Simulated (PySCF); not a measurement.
PySCF input:

```python
from pyscf import gto, scf, dft

mol = gto.M(
    atom='''
    C    -0.00000000   -0.00000000   -0.62355895
    C     0.00000000    0.00000000    0.62355895
    ''',
    basis='def2-tzvpd',
    charge=1,
    spin=1,
    symmetry='D2h',
    verbose=4,
)

mf = dft.UKS(mol, xc='m062x').density_fit(auxbasis='def2-universal-jkfit')
mf.grids.level = 4
mf.conv_tol = 1e-9
mf.max_cycle = 100
mf.max_memory = 1500
mf.kernel()
if not mf.converged:
    mf = mf.newton()
    mf.kernel(mf.make_rdm1())
mf.analyze()
```

Q: Which total energy does the run end on?

A: -75.41117 Eh (M06-2X/def2-TZVPD).

This state (charge 1, doublet) is the ²Πu excited state of C2+, whose ground state is the ⁴Σg⁻ quartet. It is held to D2h symmetry and run at the relaxed geometry of the species with charge 0 and multiplicity 1.
